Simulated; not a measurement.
Coupled-cluster diagnostics for Al(NH3)Me3 (C3H12AlN).

Geometry of the singlet (PBE-D4/def2-SVP):

```xyz
17

Al   -0.253   -0.113   -0.025
C     0.202   -2.030    0.280
C    -0.678    0.438   -1.894
C    -1.197    0.847    1.446
N     1.664    0.741    0.167
H     2.062    0.581    1.104
H     1.647    1.760    0.017
H     2.329    0.347   -0.514
H    -0.714   -2.662    0.237
H     0.655   -2.225    1.278
H     0.895   -2.449   -0.483
H    -1.676    0.051   -2.200
H     0.041    0.044   -2.647
H    -0.727    1.541   -2.032
H    -1.208    1.953    1.318
H    -0.775    0.637    2.454
H    -2.265    0.538    1.494
```

Correlated methods freeze 9 core orbitals.

(1) Estimate the CCSD(T) correlation energy, the shares of MP2 and (T), T1 and the reference's ⟨S²⟩ for: charge 0, singlet, own geometry in def2-SVP; and the rough time on 4 threads of Arm Neoverse N1 on a shared host.

Answers

(1) 
| state | basis | correlation (eV) | MP2 share (%) | (T) share (%) | T1 | ⟨S²⟩ (pure) | wall time |
| --- | --- | --- | --- | --- | --- | --- | --- |
| charge 0, singlet, own geometry | def2-SVP | -21.663 | 88.2 | 2.6 | 0.008 | 0.00 (0.00) | 23 s |
Customary marks for T1 are 0.02 (closed shells), 0.045 (open shells) and about 0.05 (3d metals). T1 stays under 0.02 throughout.
